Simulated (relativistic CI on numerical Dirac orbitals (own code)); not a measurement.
## Line list: Forbidden lines, Sg⁷⁺

Method of calculation: Dirac-Coulomb-Breit CI, separate exchange-only KLI orbitals for each configuration, model QED (radiative potential, 1s self-energy scaled to tabulated hydrogen-like ionisation energies), unscaled Slater integrals (own radial code, finite nucleus).

CI space (outside the closed core [Xe] 4f14 5d10): 5f13 6s2 6p6, 5f14 6s2 6p5, 5f13 6s2 6p5 6d, 5f12 6s2 6p6 6d, 5f12 6s2 6p6 7s, 5f13 6s2 6p5 6f, 5f12 6s2 6p6 5g, 5f13 6s2 6p5 7s, 5f14 6s 6p6, 5f13 6s 6p6 6d, 5f12 6s2 6p6 7p, 5f13 6s2 6p5 6g. Double excitations out of closed p, d and f shells are left out; levels of such configurations are missing from the list, as are those of other unlisted configurations, and high levels can miss mixing partners.

| λ vac (Å) | Lower | Upper | Type | A (s⁻¹) | E lower (cm⁻¹) | E upper (cm⁻¹) |
| --- | --- | --- | --- | --- | --- | --- |
| 435.30 | 5f14 6s2 6p5 2P°_3/2 [2] | 5f14 6s2 6p5 2P°_1/2 [4] | E2 | 7.72e+04 | 22218 | 251945 |
| 435.30 | 5f14 6s2 6p5 2P°_3/2 [2] | 5f14 6s2 6p5 2P°_1/2 [4] | M1 | 1.89e+05 | 22218 | 251945 |
| 449.08 | 5f13 6s2 6p6 2F°_5/2 [3] | 5f14 6s2 6p5 2P°_1/2 [4] | E2 | 2.85e+04 | 29268 | 251945 |
| 2688.8 | 5f12 6s2 6p6 6d 4F_9/2 [6] | 5f12 6s2 6p6 6d 2H_11/2 [48] | M1 | 2.51e+01 | 283736 | 320927 |
| 3379.4 | 5f12 6s2 6p6 6d 2K_15/2 [12] | 5f12 6s2 6p6 6d 4I_15/2 [54] | M1 | 3.92e+01 | 293681 | 323272 |
| 3416.6 | 5f13 6s2 6p6 2F°_7/2 [1] | 5f13 6s2 6p6 2F°_5/2 [3] | M1 | 3.85e+02 | 0 | 29268 |
| 3482.9 | 5f12 6s2 6p6 6d 4G_11/2 [10] | 5f12 6s2 6p6 6d 2H_11/2 [48] | M1 | 3.50e+01 | 292215 | 320927 |
| 3488.9 | 5f12 6s2 6p6 6d 2K_15/2 [12] | 5f12 6s2 6p6 6d 4K_13/2 [52] | M1 | 3.72e+02 | 293681 | 322344 |
| 3540.3 | 5f12 6s2 6p6 6d 4F_9/2 [6] | 5f12 6s2 6p6 6d 2I_11/2 [30] | M1 | 1.29e+01 | 283736 | 311982 |
| 4097.1 | 5f13 6s2 6p5 6d 4G_9/2 [9] | 5f13 6s2 6p5 6d 2H_11/2 [37] | M1 | 2.21e+01 | 290926 | 315333 |
| 4133.5 | 5f12 6s2 6p6 6d 2K_15/2 [12] | 5f12 6s2 6p6 6d 4H_13/2 [42] | M1 | 8.64e+01 | 293681 | 317874 |
| 4757.0 | 5f13 6s2 6p5 6d 2H_9/2 [13] | 5f13 6s2 6p5 6d 2H_11/2 [37] | M1 | 3.01e+01 | 294311 | 315333 |
| 4803.0 | 5f12 6s2 6p6 6d 2H_11/2 [17] | 5f12 6s2 6p6 6d 4H_13/2 [42] | M1 | 7.74e+01 | 297053 | 317874 |
| 5329.1 | 5f13 6s2 6p5 6d 4G_9/2 [9] | 5f13 6s2 6p5 6d 4G_11/2 [27] | M1 | 2.47e+01 | 290926 | 309691 |
| 5405.1 | 5f12 6s2 6p6 6d 2K_15/2 [12] | 5f12 6s2 6p6 6d 4K_17/2 [32] | M1 | 7.63e+01 | 293681 | 312182 |
| 5410.6 | 5f13 6s2 6p5 6d 4I_13/2 [16] | 5f13 6s2 6p5 6d 2H_11/2 [37] | M1 | 2.96e+01 | 296851 | 315333 |
| 5526.8 | 5f13 6s2 6p5 6d 4I_13/2 [16] | 5f13 6s2 6p5 6d 4H_13/2 [36] | M1 | 8.70e+00 | 296851 | 314944 |
| 6502.2 | 5f13 6s2 6p5 6d 2H_9/2 [13] | 5f13 6s2 6p5 6d 4G_11/2 [27] | M1 | 4.20e+00 | 294311 | 309691 |
| 6698.4 | 5f12 6s2 6p6 6d 2H_11/2 [17] | 5f12 6s2 6p6 6d 2I_11/2 [30] | M1 | 2.63e+01 | 297053 | 311982 |
| 8742.9 | 5f13 6s2 6p5 6d 4I_13/2 [16] | 5f13 6s2 6p5 6d 4I_15/2 [25] | M1 | 1.46e+01 | 296851 | 308288 |

Terms are leading LS components. Brackets give the number of a level in order of energy, since labels repeat. The list gives strong lines, with weight on those to low levels, among the lowest 200 of 845 levels, so that lines to higher ones, which can be the strongest, are missing. Levels whose partners in the same complex of configurations lie outside the list can be far off, and so can their lines. Rates are taken at the computed energies, electric ones in the length gauge.

At this charge configurations can still be misplaced by up to about 7 % of their energy. Levels and lines within the n = 5 or 6 shells can be off by up to 10 % or somewhat more, and those that change n by about 2 %, since core polarisation is missing. Levels that differ in their count of f electrons can be misplaced by several ten thousand cm⁻¹, since the correlation energy of f electrons is missing or only estimated; rates across such gaps can be off by orders of magnitude.

Question: From the table, what is the radiative lifetime of 5f14 6s2 6p5 2P°_1/2?

Answer: The listed rates from this level add up to about 2.95e+05 s⁻¹, 100 % of its decay; with all channels τ = 3.39e-06 s.

LS names give the leading component of a level, which can be under half, so a name can repeat, a term be missing and a line seem to break the LS rules.

The calculation behind this needed 2.6 s on one thread of AMD EPYC 7R43 (Zen 3). The host was shared with other jobs, which can slow a run.
